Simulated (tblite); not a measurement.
Compound: C4H5F3.
Bonds: F1–C2, C2–F3, C2–F4, C2–C5, C5–C6, C6–C7, C5–C7. Hydrogens: H8 on C5; H9, H10 on C6; H11, H12 on C7.

Computed with GFN2-xTB (tblite), gas phase: nudged elastic band of 9 images (0 to 8), spring 0.2 eV/Å², climbing image at the end, force threshold 0.05 eV/Å. No saddle search or frequency run followed, so the top image need not be a first-order saddle, and its height can exceed the method's true barrier by a kcal/mol or more.

The band describes a rotation about C2–C5 (CF3 carbon, three-membered-ring carbon), followed by the dihedral F4–C2–C5–C6, from the optimised start (86°) to a second optimised geometry at -155°.

Question: Give the energy profile along the converged band.

Answer: 
```
image  dihedral (°)  E (kJ/mol)  C2–C5 (Å)  F4···C6 (Å)  largest true force (eV/Å)
    0            86        0.00      1.499         3.24                       0.01
    1           101        0.78      1.500         3.38                       0.03
    2           116        2.37      1.503         3.50                       0.03
    3           131        3.81      1.505         3.60                       0.03
    4           146        4.38      1.506         3.67                       0.03
    5           160        3.86      1.505         3.72                       0.03
    6           175        2.45      1.502         3.74                       0.04
    7          -170        0.85      1.500         3.74                       0.04
    8          -155        0.00      1.499         3.70                       0.01
```

Barriers of this band. The top is image 4 at 146°: 4.4 kJ/mol in either direction, as the ends lie within 0.002 eV of each other. The central bond is 0.007 Å longer at the top than at the start.

Question: What rate follows at 250 K for crossing this barrier forward?

Answer: Taking the electronic barrier for the free energy of activation (no zero-point or entropy terms, transmission 1), rate = (kT/h)·exp(−ΔE/kT) ≈ 6 × 10^11 s⁻¹, whose inverse is 2 × 10^-12 s. An error of 1 kcal/mol in the barrier changes this by a factor of 7, and the method and the loose band can each miss by that much or more. The barrier is only 2.1 kT, where transition-state theory is rough.

Question: How long is the path, and how are the images spaced?

Answer: Cartesian distances between aligned neighbours (all atoms, Å): 0.49, 0.49, 0.49, 0.49, 0.48, 0.49, 0.49, 0.48; the sum is 3.90 Å, and the top lies 50 % of the way along.

The cost below is that of the whole band run. Hardware: one thread, INTEL XEON PLATINUM 8581C at 2.10 GHz (x86_64) (shared host). Cost: 1.4 s, 0.18 GiB resident at most.

Hardware: one thread of Intel Xeon Platinum 8581C. The machine was shared with other jobs.
